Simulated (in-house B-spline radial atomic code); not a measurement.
Inner levels of roentgenium as electrons are removed. A shift is the extra binding of the orbital against the neutral atom ([Rn] 5f14 6d10 7s1). The density at the nucleus is averaged over the nuclear charge. Computed with a radial B-spline atomic code at the basis-set limit: Dirac-Hartree-Fock, average of the configuration, finite nuclei.

For ions that NIST doesn't list, the configuration is carried over from the isoelectronic series.

```csv
ion,configuration,shift of 1s1/2 (eV),shift of 2p1/2 (eV),shift of 3s1/2 (eV),radius of 1s1/2 (bohr),radius of 2p1/2 (bohr),radius of 3s1/2 (bohr),Σ<r²> (bohr²),change of density at nucleus (bohr⁻³)
Rg65+,[Kr] 4d10,3769.04,3758.33,3680.91,0.0099941,0.031921,0.1077,1.4531,-63478.9
Rg66+,[Kr] 4d9,3902.47,3890.56,3799.34,0.0099941,0.031918,0.10764,1.3762,-58468
Rg67+,[Kr] 4d8,4037.15,4024,3918.68,0.0099941,0.031915,0.10757,1.3006,-53383.7
Rg68+,[Kr] 4d7,4173.08,4158.65,4038.93,0.0099942,0.031911,0.10751,1.2263,-48225.7
Rg69+,[Kr] 4d6,?,?,?,?,?,?,?,?
Rg70+,[Kr] 4d5,4448.7,4431.56,4282.16,0.0099942,0.031904,0.10737,1.0813,-37689.6
Rg71+,[Kr] 4d4,4588.38,4569.82,4405.14,0.0099942,0.031901,0.1073,1.0105,-32311
Rg72+,[Kr] 4d3,4729.32,4709.29,4529.02,0.0099943,0.031897,0.10723,0.94098,-26858.6
Rg73+,[Kr] 4d2,?,?,?,?,?,?,?,?
Rg74+,[Kr] 4d1,5014.97,4991.86,4779.49,0.0099943,0.031889,0.10709,0.80521,-15732.4
Rg75+,[Ar] 3d10 4s2 4p6,5159.67,5134.95,4906.08,0.0099944,0.031885,0.10701,0.73898,-10058.5
Rg76+,[Ar] 3d10 4s2 4p5,?,?,?,?,?,?,?,?
Rg77+,[Ar] 3d10 4s2 4p4,5486.78,5433.67,5160.71,0.0099936,0.031873,0.10687,0.61148,-22916
Rg78+,[Ar] 3d10 4s2 4p3,5652.22,5584.59,5289.11,0.0099932,0.031867,0.1068,0.54896,-29534.3
Rg79+,[Ar] 3d10 4s2 4p2,5818.9,5736.56,5418.23,0.0099927,0.03186,0.10673,0.48724,-36281.6
Rg80+,[Ar] 3d10 4s2 4p1,5986.84,5889.56,5548.06,0.0099923,0.031853,0.10666,0.4263,-43159.9
```

Q: Fill in the row of Rg69+.

A: shift of 1s1/2 (eV): 4310.26; shift of 2p1/2 (eV): 4294.5; shift of 3s1/2 (eV): 4160.09; radius of 1s1/2 (bohr): 0.0099942; radius of 2p1/2 (bohr): 0.031908; radius of 3s1/2 (bohr): 0.10744; Σ<r²> (bohr²): 1.1532; change of density at nucleus (bohr⁻³): -42994.5.

Q: Fill in the row of Rg73+.

A: shift of 1s1/2 (eV): 4871.52; shift of 2p1/2 (eV): 4849.97; shift of 3s1/2 (eV): 4653.8; radius of 1s1/2 (bohr): 0.0099943; radius of 2p1/2 (bohr): 0.031893; radius of 3s1/2 (bohr): 0.10716; Σ<r²> (bohr²): 0.87254; change of density at nucleus (bohr⁻³): -21332.5.

Q: Fill in the row of Rg76+.

A: shift of 1s1/2 (eV): 5322.6; shift of 2p1/2 (eV): 5283.79; shift of 3s1/2 (eV): 5033.04; radius of 1s1/2 (bohr): 0.009994; radius of 2p1/2 (bohr): 0.03188; radius of 3s1/2 (bohr): 0.10694; Σ<r²> (bohr²): 0.67482; change of density at nucleus (bohr⁻³): -16424.5.

Cost: 17 timed runs behind this took 0.27 to 2.2 s of wall time each (median 0.65 s), on one thread (processor not recorded).
